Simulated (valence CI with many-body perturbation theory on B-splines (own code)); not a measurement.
**E1 line list for Rg⁷⁸⁺**

Level of theory: relativistic CI+MBPT: five valence electrons over a frozen Dirac-Fock core [Ar] 3d10, radial functions for each j: 9 s, 9 p, 8 d, 6 f, 3 g, 1 h, with the one-electron correlation potential Σ1, the two-electron term Σ2, the three-electron term Σ3, Breit, model QED; selected CI, second order for the rest (own B-spline code, finite nucleus).

The last digits are not significant, and no measured levels were compared; by estimate large intervals hold to a few tenths of a per cent, small ones and those within an open d or f shell to about a per cent. Among the levels kept, up to 610 cm⁻¹ of a level comes from second order outside the variational space, and about a tenth of that is noise between levels of different J, which matters for small intervals. The start configuration was taken from a lighter ion of the sequence.

Lines 151 to 200 of 248 in falling wavelength, among levels below 13848 × 10³ cm⁻¹, chosen from the strongest by gf and those to the six lowest levels. Wavelengths and rates use the calculated energies. Electric multipoles are in the length gauge, E1 and E2 with the static RPA response of the core. Weak lines are less certain than strong ones. Lines between different terms over intervals too small for the method are left out, as are lines whose strength nearly cancels. The highest levels of a list are the least certain.

Levels are named by their leading jj configuration (3d3/2^4 stands for four electrons in 3d with j = 3/2), which in mixed levels can hold well under half, so a name can repeat and another be missing. Letters in brackets count levels of one name in rising energy.

```tsv
λ vac (nm)	Upper	Lower	A (s⁻¹)	S (a.u.) with core polarisation	S without
2.510	(4s^2 4p1/2 4p3/2 4f5/2) J=3/2 [a]	(4s^2 4p1/2 4p3/2 4d3/2) J=3/2 [a]	1.54e+11	4.81e-03	4.99e-03
2.507	(4s^2 4p1/2 4p3/2 4d5/2) J=3/2 [b]	(4s^2 4p1/2 4p3/2^2) J=3/2	1.08e+09	3.37e-05	3.49e-05
2.498	(4s^2 4p1/2 4p3/2 4d5/2) J=1/2	(4s^2 4p1/2 4p3/2^2) J=3/2	2.48e+11	3.82e-03	3.97e-03
2.498	(4s^2 4p1/2 4p3/2 4f5/2) J=5/2 [b]	(4s^2 4p1/2 4p3/2 4d3/2) J=3/2 [a]	1.07e+11	4.93e-03	5.12e-03
2.488	(4s^2 4p1/2 4p3/2 4f5/2) J=5/2 [b]	(4s^2 4p1/2 4p3/2 4d3/2) J=5/2 [a]	2.79e+11	1.27e-02	1.32e-02
2.473	(4s 4p1/2^2 4p3/2 4d5/2) J=3/2 [b]	(4s 4p1/2^2 4p3/2^2) J=5/2	8.37e+10	2.50e-03	2.60e-03
2.473	(4s^2 4p1/2 4p3/2 4d5/2) J=7/2 [a]	(4s^2 4p1/2^2 4f7/2) J=7/2	4.42e+05	2.64e-08	2.36e-08
2.471	(4s^2 4p1/2 4p3/2 4f5/2) J=9/2	(4s^2 4p1/2 4p3/2 4d3/2) J=7/2	3.61e+12	2.69e-01	2.79e-01
2.452	(4s 4p1/2^2 4p3/2 4d5/2) J=5/2 [b]	(4s 4p1/2^2 4p3/2^2) J=5/2	1.28e+11	5.59e-03	5.82e-03
2.444	(4s^2 4p1/2 4p3/2 4f5/2) J=3/2 [b]	(4s^2 4p1/2 4p3/2 4d3/2) J=3/2 [a]	2.10e+11	6.04e-03	6.28e-03
2.424	(4s^2 4p1/2 4p3/2 4d5/2) J=9/2	(4s^2 4p1/2^2 4f7/2) J=7/2	8.21e+08	5.78e-05	6.05e-05
2.409	(4s^2 4p1/2 4d3/2 4d5/2) J=5/2 [b]	(4s^2 4p1/2 4p3/2 4d3/2) J=5/2 [a]	1.05e+11	4.33e-03	4.50e-03
2.405	(4s^2 4p1/2 4d3/2 4d5/2) J=7/2 [b]	(4s^2 4p1/2 4p3/2 4d3/2) J=7/2	1.68e+11	9.23e-03	9.60e-03
2.395	(4s^2 4p1/2 4p3/2 4d5/2) J=5/2 [a]	(4s^2 4p1/2^2 4f7/2) J=7/2	2.10e+07	8.52e-07	8.78e-07
2.361	(4s^2 4p1/2 4d3/2 4d5/2) J=7/2 [b]	(4s^2 4p1/2 4p3/2 4d3/2) J=5/2 [a]	1.54e+11	8.01e-03	8.33e-03
2.326	(4s^2 4p1/2 4p3/2 4d5/2) J=5/2 [b]	(4s^2 4p1/2^2 4f7/2) J=7/2	4.20e+07	1.56e-06	1.66e-06
2.311	(4s^2 4p1/2 4p3/2 4d5/2) J=7/2 [b]	(4s^2 4p1/2^2 4f7/2) J=7/2	4.50e+08	2.19e-05	2.30e-05
2.221	(4s^2 4p1/2 4p3/2 4d5/2) J=7/2 [a]	(4s^2 4p1/2^2 4f5/2) J=5/2	5.83e+07	2.52e-06	2.62e-06
2.170	(4s^2 4p1/2 4p3/2 4d5/2) J=3/2 [a]	(4s^2 4p1/2^2 4f5/2) J=5/2	9.90e+08	2.00e-05	2.08e-05
2.158	(4s^2 4p1/2 4p3/2 4d5/2) J=5/2 [a]	(4s^2 4p1/2^2 4f5/2) J=5/2	7.82e+09	2.33e-04	2.42e-04
2.102	(4s^2 4p1/2 4p3/2 4d5/2) J=5/2 [b]	(4s^2 4p1/2^2 4f5/2) J=5/2	4.65e+09	1.28e-04	1.33e-04
2.089	(4s^2 4p1/2 4p3/2 4d5/2) J=7/2 [b]	(4s^2 4p1/2^2 4f5/2) J=5/2	9.59e+09	3.45e-04	3.57e-04
2.088	(4s^2 4p1/2 4p3/2^2) J=3/2	(4s^2 4p1/2^2 4d3/2) J=3/2	3.57e+05	6.41e-09	5.15e-09
2.073	(4s^2 4p1/2 4p3/2 4d5/2) J=3/2 [b]	(4s^2 4p1/2^2 4f5/2) J=5/2	1.06e+09	1.87e-05	1.94e-05
2.057	(4s^2 4p1/2 4p3/2^2) J=5/2	(4s^2 4p1/2^2 4d3/2) J=3/2	1.82e+10	4.69e-04	4.88e-04
2.016	(4s^2 4p1/2 4p3/2^2) J=1/2	(4s^2 4p1/2^2 4d3/2) J=3/2	1.53e+07	1.24e-07	1.36e-07
1.551	(4s 4p1/2^2 4d3/2^2) J=3/2	(4s^2 4p1/2 4p3/2^2) J=3/2	5.40e+02	3.98e-12	4.52e-12
1.532	(4s 4p1/2^2 4d3/2^2) J=5/2	(4s^2 4p1/2 4p3/2^2) J=3/2	2.84e+07	3.03e-07	3.15e-07
1.508	(4s 4p1/2^2 4d3/2^2) J=1/2	(4s^2 4p1/2 4p3/2^2) J=3/2	3.11e+07	1.05e-07	1.10e-07
1.448	(4s 4p1/2^2 4d3/2^2) J=5/2	(4s^2 4p1/2^2 4f7/2) J=7/2	3.67e+09	3.31e-05	3.46e-05
1.373	(4s 4p1/2^2 4d3/2^2) J=3/2	(4s^2 4p1/2^2 4f5/2) J=5/2	7.30e+08	3.73e-06	3.92e-06
1.358	(4s 4p1/2^2 4d3/2^2) J=5/2	(4s^2 4p1/2^2 4f5/2) J=5/2	5.38e+09	3.99e-05	4.19e-05
1.349	(4s 4p1/2^2 4p3/2 4d3/2) J=5/2 [a]	(4s^2 4p1/2^2 4d5/2) J=5/2	1.21e+09	8.82e-06	9.08e-06
1.348	(4s 4p1/2^2 4p3/2 4d3/2) J=3/2 [a]	(4s^2 4p1/2^2 4d5/2) J=5/2	1.89e+08	9.13e-07	9.57e-07
1.334	(4s 4p1/2^2 4p3/2 4d3/2) J=7/2	(4s^2 4p1/2^2 4d5/2) J=5/2	1.24e+11	1.16e-03	1.21e-03
1.312	(4s 4p1/2^2 4p3/2 4d3/2) J=3/2 [b]	(4s^2 4p1/2^2 4d5/2) J=5/2	1.43e+10	6.35e-05	6.63e-05
1.302	(4s 4p1/2^2 4p3/2 4d3/2) J=5/2 [b]	(4s^2 4p1/2^2 4d5/2) J=5/2	1.11e+10	7.22e-05	7.57e-05
1.226	(4s^2 4p1/2 4d3/2^2) J=5/2	(4s^2 4p1/2^2 4d5/2) J=5/2	3.38e+08	1.84e-06	1.93e-06
1.178	(4s^2 4p1/2 4d3/2^2) J=3/2	(4s^2 4p1/2^2 4d5/2) J=5/2	2.22e+10	7.16e-05	7.49e-05
1.132	(4s 4p1/2^2 4p3/2 4d3/2) J=5/2 [a]	(4s^2 4p1/2^2 4d3/2) J=3/2	1.07e+11	4.59e-04	4.80e-04
1.131	(4s 4p1/2^2 4p3/2 4d5/2) J=5/2 [a]	(4s^2 4p1/2^2 4d5/2) J=5/2	3.33e+12	1.43e-02	1.49e-02
1.131	(4s 4p1/2^2 4p3/2 4d3/2) J=3/2 [a]	(4s^2 4p1/2^2 4d3/2) J=3/2	8.81e+11	2.51e-03	2.62e-03
1.130	(4s 4p1/2^2 4p3/2 4d3/2) J=1/2 [a]	(4s^2 4p1/2^2 4d3/2) J=3/2	3.07e+10	4.37e-05	4.57e-05
1.128	(4s 4p1/2^2 4p3/2^2) J=5/2	(4s^2 4p1/2^2 4p3/2) J=3/2	4.82e+12	2.05e-02	2.14e-02
1.123	(4s 4p1/2^2 4p3/2 4d5/2) J=7/2 [a]	(4s^2 4p1/2^2 4d5/2) J=5/2	1.24e+12	6.93e-03	7.22e-03
1.120	(4s 4p1/2^2 4p3/2 4d5/2) J=3/2 [a]	(4s^2 4p1/2^2 4d5/2) J=5/2	2.26e+12	6.26e-03	6.52e-03
1.112	(4s 4p1/2^2 4p3/2 4d5/2) J=7/2 [b]	(4s^2 4p1/2^2 4d5/2) J=5/2	1.53e+13	8.29e-02	8.64e-02
1.105	(4s 4p1/2^2 4p3/2 4d3/2) J=3/2 [b]	(4s^2 4p1/2^2 4d3/2) J=3/2	1.23e+13	3.27e-02	3.40e-02
1.101	(4s 4p1/2^2 4p3/2^2) J=1/2	(4s^2 4p1/2^2 4p3/2) J=3/2	1.22e+13	1.61e-02	1.68e-02
1.100	(4s 4p1/2^2 4p3/2^2) J=3/2	(4s^2 4p1/2^2 4p3/2) J=3/2	2.26e+13	5.93e-02	6.18e-02
```

Cost: the calculation behind this needed 4.2 min (wall time) on one thread of Arm Neoverse V1. The host was shared with other jobs, which can slow a run.
